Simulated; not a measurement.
Computed with an electronic-structure code on PBE0-D4/def2-TZVP structures; ΔE is electronic, products minus reactants. CBS: MP2 limit from def2 TZ/QZ plus the TZ coupled-cluster correction, frozen cores. This one scheme is used for every species. DFT in def2-TZVPP. HSE06 is defined as in plane-wave codes. One conformer a species, not always the lowest.

`BCCBC` + `C=N` → `BCN=C` + `CBC`  (substitution at a C–C bond)

```
        level  ΔE (kJ/mol)
       B2PLYP         -5.7
        HSE06         -5.5
      LC-ωPBE         -3.8
HF/def2-QZVPP         -8.2
```

(1) What does CCSD(T)/CBS give? (Best estimate.)

Largest T1 diagnostic among the species: 0.012.

Answers

(1) The program gave: +2.6 kJ/mol. The listed levels differ from it by -8.3, -8.1, -6.4, -10.8 kJ/mol.

Leaving LDA and LC-ωPBE aside and taking each functional with its dispersion term where it has one, the values, not all of them listed here, spread over 6.8 kJ/mol, from BLYP-D4 to PBE-QIDH. At CCSD(T), def2-SVP lies −4.7 kJ/mol from the extrapolated value and def2-TZVPP −0.6 kJ/mol. The D4 term adds +3.9 kJ/mol with B3LYP and +2.3 kJ/mol with PBE0; it sums over pairs of atoms, weighted by their polarisabilities, and B3LYP, whose exchange is more repulsive, gets the larger term.

B3LYP here is the variant with VWN-RPA as its local correlation; programs differ in this.

CCSD(T)/CBS has its own doubt, a few kJ/mol and more with outer-core shells, so smaller differences from it don't rank the levels.

Wall times of runs on species here (5 to 15 atoms): BLYP-D4/def2-TZVPP single point (4 runs), 0.9 to 2.7 s each; LC-wPBE/def2-TZVPP single point (2 runs), 2.8 to 3.1 s each; MP2/def2-QZVPP single point (3 runs), 23 to 32 s each; PBE0-D4/def2-TZVP vibrational analysis (4 runs), 11 s to 3.6 min each. They ran on 2 to 4 threads of Arm Neoverse V1 (where recorded). Some hosts were shared, and the program was a development build.
